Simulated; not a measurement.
Two structures of CH₉NSi₂, closed shell, reached by relaxing down either side of one saddle point (PBE0-D4/def2-TZVP). Energies are electronic, without zero-point energy. Computed with an electronic-structure code (basis: def2-TZVPP and def2-QZVPP); correlated methods freeze the cores. Extrapolation: Hartree–Fock as exp(−7.88 √X), correlation as X^−2.97. First:

Si1  (-0.119, 0.581, -0.187)
N2  (1.274, 1.412, 0.416)
C3  (-1.314, 0.282, 1.218)
H4  (-1.593, 1.228, 1.689)
H5  (-0.719, 1.486, -1.209)
Si6  (0.371, -1.468, -1.237)
H7  (1.841, 0.970, 1.124)
H8  (1.861, 1.905, -0.238)
H9  (-2.221, -0.209, 0.857)
H10  (-0.868, -0.362, 1.981)
H11  (1.033, -2.399, -0.277)
H12  (-0.851, -2.151, -1.753)
H13  (1.304, -1.275, -2.384)
(Å)

Second:

```csv
atom,x (Å),y (Å),z (Å)
Si1,-0.6804,0.2822,-0.1551
N2,1.0325,1.3862,0.4209
C3,-1.7059,-0.0811,1.1716
H4,0.6871,2.2053,0.9131
H5,-1.0383,1.3744,-1.1079
Si6,0.4420,-1.5064,-1.1477
H7,1.5576,0.8308,1.0898
H8,1.6582,1.6869,-0.3232
H9,-2.4567,0.6043,1.5486
H10,-1.6134,-1.0201,1.7052
H11,0.4649,-2.6680,-0.2178
H12,-0.2113,-1.9209,-2.4185
H13,1.8638,-1.1737,-1.4789
```

Question: Which bonds change from the first to the second?

Answer: CH₉NSi₂ ([CH3][SiH]([NH2])[SiH3]) → CH₆Si₂ ([CH2][SiH][SiH3]) + NH₃ (still joined by a long Si–N bond); bonds formed: N2–H4; bonds broken: C3–H4; bonds weakened to dative contacts: Si1–N2.

Question: Give the saddle point's structure and its height above each. (Judge from chemistry; the value comes from the calculation.)

Answer: The calculation gives: 64.56 kcal/mol above the first and 11.30 kcal/mol above the second (CCSD(T) at an estimated basis limit (MP2 extrapolated from triple and quadruple zeta, plus CCSD(T) − MP2 in triple zeta)).
```xyz
13
angstrom
Si -0.4831 0.3405 -0.3229
N 0.9244 1.2695 0.5644
C -1.4192 0.3199 1.1988
H 0.0661 1.1396 1.3757
H -0.8457 1.3156 -1.3913
Si 0.5084 -1.5790 -1.2250
H 1.7830 0.7753 0.7863
H 1.1398 2.2215 0.2837
H -2.3470 0.8893 1.2378
H -1.5064 -0.6258 1.7328
H 1.0379 -2.4253 -0.1176
H -0.5012 -2.3684 -1.9798
H 1.6432 -1.2727 -2.1430
```

No T1 diagnostic of these runs exceeds 0.015.

Labels in which every atom is bracketed show which atoms are joined, not bond orders.

For scale, one of the runs: CCSD(T)/def2-TZVPP, 272 basis functions, launched by `dft run in.yaml --threads 4 --pin off --events-out ev --progress --plain --max-ram 9574MiB`. Time: 2.5 min of wall clock on 4 CPU threads of an Arm Neoverse V2; the host was shared. Peak host memory: 6.8 GiB.
